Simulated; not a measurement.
Am III, configuration [Rn] 5f7. Method: scalar-relativistic Kohn-Sham, Wu-Cohen GGA, spin-polarised, spherical densities, finite nucleus; open shells are filled with parallel spins first (spin-orbit coupling, left out, can overturn this in heavy ions); Fermi nuclear charge, rms radius 5.9048 fm; computed with a radial shooting solver on a logarithmic mesh with Libxc functionals.

Normalised radial functions P(r) = r R(r), r in bohr:

r           5d up  6p down    7s up
0.001878   0.0002   0.0064   0.0398
0.002186   0.0002   0.0082   0.0427
0.002565   0.0004   0.0105   0.0456
0.00301    0.0006   0.0134   0.0482
0.003532   0.0009   0.0171   0.0503
0.004112   0.0013   0.0215   0.0516
0.004826   0.0020   0.0273   0.0520
0.005663   0.0030   0.0345   0.0511
0.006593   0.0044   0.0428   0.0487
0.007737   0.0066   0.0532   0.0440
0.009079   0.0099   0.0657   0.0369
0.01065    0.0148   0.0801   0.0271
0.0124     0.0216   0.0954   0.0150
0.01456    0.0317   0.1126  -0.0003
0.01708    0.0462   0.1301  -0.0179
0.01989    0.0652   0.1453  -0.0355
0.02334    0.0925   0.1576  -0.0535
0.02738    0.1289   0.1627  -0.0682
0.03214    0.1759   0.1570  -0.0766
0.03741    0.2308   0.1379  -0.0757
0.0439     0.2982   0.1003  -0.0627
0.05152    0.3710   0.0440  -0.0363
0.05998    0.4376  -0.0241  -0.0004
0.07038    0.4918  -0.1029   0.0433
0.0826     0.5113  -0.1742   0.0832
0.09693    0.4753  -0.2181   0.1067
0.1128     0.3731  -0.2160   0.1025
0.1324     0.1870  -0.1549   0.0643
0.1554    -0.0666  -0.0363  -0.0032
0.1809    -0.3339   0.1064  -0.0770
0.2123    -0.5807   0.2433  -0.1362
0.2491    -0.7160   0.3116  -0.1467
0.2924    -0.6744   0.2684  -0.0931
0.3403    -0.4476   0.1184   0.0068
0.3994    -0.0428  -0.1126   0.1255
0.4687     0.4449  -0.3361   0.2044
0.5456     0.8756  -0.4546   0.2015
0.6403     1.1869  -0.4167   0.1045
0.7514     1.2895  -0.2054  -0.0587
0.8818     1.1895   0.1208  -0.2242
1.027      0.9666   0.4491  -0.3208
1.205      0.6826   0.7245  -0.3144
1.414      0.4225   0.8711  -0.1903
1.646      0.2359   0.8796   0.0089
1.931      0.1106   0.7759   0.2513
2.266      0.0441   0.6039   0.4668
2.66       0.0146   0.4141   0.6046
3.096      0.0042   0.2571   0.6417
3.634      0.0009   0.1367   0.5919
4.264      0.0001   0.0620   0.4748
4.964      0.0000   0.0246   0.3344
5.825      0.0000   0.0076   0.1969
6.836      0.0000   0.0018   0.0969
8.022      0.0000   0.0003   0.0391
9.339      0.0000   0.0000   0.0134
10.96      0.0000   0.0000   0.0034

5d up: eigenvalue -125.79 eV, 2 radial nodes at r = 0.149, 0.405 bohr, <r> = 0.826 bohr, 90 % of the charge inside 1.20 bohr. 6p down: eigenvalue -34.689 eV, 4 radial nodes at r = 0.0570, 0.162, 0.371, 0.834 bohr, <r> = 1.75 bohr, 90 % of the charge inside 2.54 bohr. 7s up (empty): eigenvalue -14.956 eV, 6 radial nodes at r = 0.0145, 0.0601, 0.154, 0.337, 0.712, 1.64 bohr, <r> = 3.41 bohr, 90 % of the charge inside 4.86 bohr.

Cost: the run behind this needed 0.38 s of wall time on one thread (processor not recorded).
